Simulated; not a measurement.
Consider the cleavage of the Si–Si bond: `C[Si]([SiH3])(Cl)Cl` + `[OH][In]([F])[SH]` → `[F][In]([SH])[O][SiH3]` + `C[SiH](Cl)Cl`.

Program: an electronic-structure code. Geometries: PBE0-D4/def2-TZVP. ΔE: electronic, gas phase. CBS: MP2 limit from def2 TZ/QZ plus the TZ coupled-cluster correction, frozen cores. DFT in def2-TZVPP. B3LYP here is the variant with VWN-RPA as its local correlation; programs differ in this. Elements past krypton have def2 core potentials. For In outer-core shells are correlated without core-valence functions, which leaves a few kJ/mol of doubt a bond. Each species was taken in one conformer, which may not be the lowest.

```tsv
level	ΔE (kJ/mol)	difference from CCSD(T)/CBS
PBE-D4	-67.7	32.8
r2SCAN-D4	-91.0	9.5
PBE0-D4	-79.5	21.0
B3LYP-D4	-93.7	6.8
ωB97X-V	-96.8	3.7
ωB97M-V	-100.7	-0.2
B2PLYP	-104.7	-4.2
PBE	-71.7	28.8
r2SCAN	-92.1	8.4
PBE0	-83.3	17.2
B3LYP	-100.2	0.3
HF/def2-TZVPP	-134.0	-33.5
MP2/def2-TZVPP	-107.4	-6.9
SCS-MP2/def2-TZVPP	-113.3	-12.8
CCSD/def2-TZVPP	-106.9	-6.4
CCSD(T)/def2-TZVPP	-102.2	-1.7
HF/def2-QZVPP	-136.8	-36.3
MP2/def2-QZVPP	-107.4	-6.9
SCS-MP2/def2-QZVPP	-113.3	-12.8
HF/CBS(def2)	-137.2	-36.7
MP2/CBS(def2)	-105.7	-5.2
CCSD/CBS(def2)	-105.2	-4.7
CCSD(T)/CBS	-100.5	0
```

Largest T1 diagnostic among the species: 0.016.

From PBE to PBE0 (25 % exact exchange), in def2-TZVPP and without D4, ΔE moves by −11.5 kJ/mol. In def2-TZVPP, CCSD(T) changes the Hartree–Fock value by +31.8 kJ/mol (the triples alone add +4.7 kJ/mol) and MP2 changes it by +26.6 kJ/mol.

CCSD(T)/CBS has its own doubt, a few kJ/mol and more with outer-core shells, so smaller differences from it don't rank the levels.

Wall times of runs on species here (6 to 11 atoms): PBE-D4/def2-TZVPP single point (4 runs), 2.4 to 4.4 s each on 2 to 4 threads; CCSD(T)/def2-QZVPP single point, 9.5 s on one NVIDIA H100 GPU, with 2 threads; wB97M-V/def2-TZVPP single point (4 runs), 9.5 to 22 s each on 2 to 4 threads; PBE0-D4/def2-TZVP vibrational analysis (3 runs), 1.9 to 4.4 min each on 2 to 4 threads. They ran on AMD EPYC 7R13 or Arm Neoverse N1 (where recorded). Some hosts and some GPUs were shared, so the times are rough. The program was a development build.
